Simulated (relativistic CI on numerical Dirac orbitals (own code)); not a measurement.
**What each ingredient does to the levels of Sg⁷⁸⁺**

Base calculation: Dirac-Coulomb-Breit CI, separate exchange-only KLI orbitals for each configuration, model QED, unscaled Slater integrals.

Configurations in the expansion (outside the closed core [Ne] 3s2): 3p6 3d10, 3p6 3d9 4s, 3p6 3d9 4p, 3p6 3d9 4d, 3p5 3d10 4s, 3p6 3d9 4f, 3p6 3d8 4s2, 3p5 3d10 4p, 3p6 3d8 4s 4p, 3p5 3d10 4d, 3p6 3d8 4s 4d, 3p6 3d9 5s, 3p6 3d8 4p2, 3p5 3d9 4s2, 3p5 3d10 4f, 3p6 3d9 5p. Levels of other configurations are missing.

The lowest level and the first level of each name with at least 55 % of one term (blank where a level has no safe partner in the second run):

| Level | Base (eV) | Shift (eV) |
| --- | --- | --- |
| 3p6 3d10 1S_0 | 0.00 | 0.00 |
| 3p6 3d9 4s 3D_3 | 3596.66 | -6.90 |
| 3p6 3d9 4s 1D_2 | 3600.21 | -6.90 |
| 3p6 3d9 4s 3D_1 | 3964.65 | -7.64 |
| 3p6 3d9 4s 3D_2 | 3966.50 | -7.63 |
| 3p6 3d9 4p 3F°_2 | 4151.28 | -2.33 |
| 3p6 3d9 4p 3F°_4 | 4502.97 | -1.53 |
| 3p6 3d9 4p 1P°_1 | 4505.50 | -1.60 |
| 3p6 3d9 4p 3D°_3 | 4511.74 | -1.53 |
| 3p5 3d10 4s 3P°_2 | 4600.53 | -3.21 |
| 3p5 3d10 4s 1P°_1 | 4607.29 | -3.20 |
| 3p6 3d9 4p 3P°_0 | 4866.59 | -2.27 |
| 3p6 3d9 4d 1P_1 | 4891.93 | -0.19 |
| 3p6 3d9 4d 3G_5 | 4894.31 | -0.20 |

At this charge energies of transitions that change n are usually good to better than 1 %, and those within a shell (Δn = 0) to a few per cent.

Question: One thing was changed in a second run, which moved the levels as shown. Which?
A. QED terms removed
B. non-relativistic limit
C. Breit term removed
D. valence Slater integrals scaled by 0.9
E. configuration mixing switched off

Answer: A. QED terms removed. QED shifts follow the density of s (and p1/2) electrons at the nucleus, so configurations move by their count of such electrons; where none moves, the smaller shifts of p3/2 electrons and of j = l + 1/2 against j = l − 1/2 set the pattern.

LS names give the leading component of a level, which can be under half, so a name can repeat, a term be missing and a line seem to break the LS rules.

Cost: of two timed runs behind this, the shorter took 1 s of wall time and the longer 2 s, on one thread (processor not recorded).
